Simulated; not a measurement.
One change: `BNCS` becomes `BNCO`.

PBE0-D4/def2-TZVP geometries, multiplicity 1. Each molecule was computed in one conformer, which needn't be the lowest.

```csv
property,`BNCS`
HOMO energy (PBE/def2-TZVPP) / eV,-5.96
size of the dipole moment (ωB97M-V/def2-TZVPP) / D,2.10
HOMO–LUMO gap (ωB97M-V/def2-TZVPP) / eV,11.11
HOMO energy (PBE0/def2-TZVPP) / eV,-7.18
zero-point energy (PBE0-D4/def2-TZVP) / kJ/mol,201.3
HOMO energy (ωB97M-V/def2-TZVPP) / eV,-9.43
```

**Question.** What does the change do to each property? (Best estimate.)

**Answer.** The calculation gave: 
```
                                          property  `BNCO`  shift
                 HOMO energy (PBE/def2-TZVPP) / eV   -6.70  -0.74
size of the dipole moment (ωB97M-V/def2-TZVPP) / D    0.25  -1.85
           HOMO–LUMO gap (ωB97M-V/def2-TZVPP) / eV   12.34   1.23
                HOMO energy (PBE0/def2-TZVPP) / eV   -8.22  -1.04
    zero-point energy (PBE0-D4/def2-TZVP) / kJ/mol   216.5   15.2
             HOMO energy (ωB97M-V/def2-TZVPP) / eV  -10.62  -1.19
```

With PBE0 the HOMO falls by 1.04 eV and the LUMO rises by 0.10 eV, so the gap widens by about 1.14 eV. PBE moves the HOMO by -0.74 eV and ωB97M-V by -1.19 eV. Dipoles are sizes alone; their direction can turn.

Positive LUMOs are unbound, so they and the gaps depend on the basis.

Wall times of runs on species here (10 atoms): PBE0-D4/def2-TZVPP single point (2 runs), 2.9 to 4.1 s each; B97M-V/def2-TZVPP single point (2 runs), 9.5 to 13 s each; PBE0-D4/def2-TZVP relaxation (2 runs), 27 to 46 s each; PBE0-D4/def2-TZVP vibrational analysis (2 runs), 1.9 to 2.9 min each. They ran on 2 threads of Arm Neoverse V1 or Intel Xeon Platinum 8375C. The hosts were shared with other jobs. The program was a development build.
